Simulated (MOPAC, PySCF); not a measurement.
C10H9N, SMILES `n1c2c(ccc1)cccc2C`, neutral singlet in the gas phase. 

Cartesian coordinates (Å):
```xyz
20

C     -1.9757    -1.8191     0.1691
C     -1.3285    -0.4721     0.0169
C     -2.0642     0.6860    -0.1570
C     -1.4438     1.9528    -0.2998
C     -0.0721     2.0669    -0.2690
C      0.7299     0.9073    -0.0928
C      2.1480     0.9478    -0.0510
C      2.8558    -0.2205     0.1232
C      2.1350    -1.4352     0.2560
N      0.8232    -1.5145     0.2227
C      0.1015    -0.3737     0.0516
H     -1.6320    -2.5098    -0.6165
H     -1.6897    -2.2851     1.1249
H     -3.0714    -1.7413     0.1228
H     -3.1553     0.6235    -0.1851
H     -2.0658     2.8409    -0.4350
H      0.4149     3.0392    -0.3783
H      2.6592     1.9085    -0.1580
H      3.9472    -0.2262     0.1601
H      2.6837    -2.3752     0.3954
```
Charge 0, multiplicity 1.

All levels are single points at this geometry (B3LYP-D3(BJ)/def2-SVP); Pople sets use spherical d functions. Orbital energies aren't observables, and empty levels follow the basis.

TPSSh-D3(BJ)/def2-TZVP in PySCF gives dipole (D) = 1.53.

Q: Estimate the dipole (D) from each of these levels: PBE-D3(BJ)/def2-TZVP in PySCF; B3LYP/3-21G in PySCF; B3LYP/6-311+G** in PySCF; B3LYP/6-31G* in PySCF; BP86/6-31G* in PySCF; PBE/6-31G* in PySCF; SVWN5/6-31G* in PySCF; HF/3-21G in PySCF; HF/STO-3G in PySCF; AM1 in MOPAC; PM6 in MOPAC; PM7 in MOPAC.

A: 
| level | dipole (D) |
|---|---|
| PBE-D3(BJ)/def2-TZVP in PySCF | 1.46 |
| B3LYP/3-21G in PySCF | 1.57 |
| B3LYP/6-311+G** in PySCF | 1.62 |
| B3LYP/6-31G* in PySCF | 1.58 |
| BP86/6-31G* in PySCF | 1.47 |
| PBE/6-31G* in PySCF | 1.46 |
| SVWN5/6-31G* in PySCF | 1.47 |
| HF/3-21G in PySCF | 1.86 |
| HF/STO-3G in PySCF | 1.53 |
| AM1 in MOPAC | 1.46 |
| PM6 in MOPAC | 1.38 |
| PM7 in MOPAC | 1.54 |
